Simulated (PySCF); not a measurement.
Here is a job for PySCF.
```python
from pyscf import gto, scf, dft

mol = gto.Mole()
mol.atom = '''
    As   -0.988186    0.085698   -1.072950
    As    0.663388    1.292591    0.155566
    As    0.992287   -1.019895   -0.332051
    As   -0.667489   -0.358394    1.249436
'''
mol.basis = 'pcseg-1'
mol.charge = 0
mol.spin = 2
mol.verbose = 5
mol.build()

mf = dft.ROKS(mol)
mf.xc = 'm062x'
mf = mf.density_fit(auxbasis='def2-universal-jkfit')
mf.kernel()
mf.analyze()
```

Question: What does this run give for the <S^2>, total energy, number of basis functions, dipole moment, nuclear repulsion energy?

Answer: 
- <S^2>: 2.000
- total energy: -8942.5021 Eh
- number of basis functions: 108
- dipole moment: 0.43 D
- nuclear repulsion energy: 1449.0691 Eh

These values belong to the state on which the SCF converged, which isn't shown to be the lowest.
